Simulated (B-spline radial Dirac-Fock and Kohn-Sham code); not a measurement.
## Binding energies of Fm⁹⁸⁺

System: fermium as Fm⁹⁸⁺, 1s2; nuclear rms radius 5.8852 fm (A = 257).

Input file task.json (cfg lists n, l and occupation; rrms is the nuclear radius in fm):

```json
{"items": [{
  "Z": 100,
  "q": 98,
  "cfg": [[1, 0, 2]],
  "A": 257,
  "rrms": 5.8852,
  "do": ["binding"]
}]}
```

Run with: `python xray_run.py task.json out`

Level of theory: Dirac-Fock energy differences between relaxed states, corrected for Breit and QED terms; a radial finite-basis atomic code. Correlation and solid-state effects are left out. Energies are counted from the vacuum level.

All terms are in eV, carry their sign (relaxation lowers the binding energy) and add up to the binding energy; ⟨r⟩ is the mean radius of the orbital in the initial state.

| subshell | −ε (Koopmans) | relaxation | Breit | QED | binding energy | ⟨r⟩ (bohr) |
| --- | --- | --- | --- | --- | --- | --- |
| K (1s) | 158956.4 | -2.83 | -440.59 | -354.60 | 158158.3 | 0.012 |

For the deepest level, K (1s), the Breit terms make up -0.279 % of the binding energy, QED -0.224 % and orbital relaxation -0.002 %.

Going to the tabulated ground configuration of the next ion removes an electron from K (1s), computed at 158158.3 eV. NIST lists 158171 ± 6 eV as the ionisation energy of this species (theoretical), +12.65 eV from the computed value.
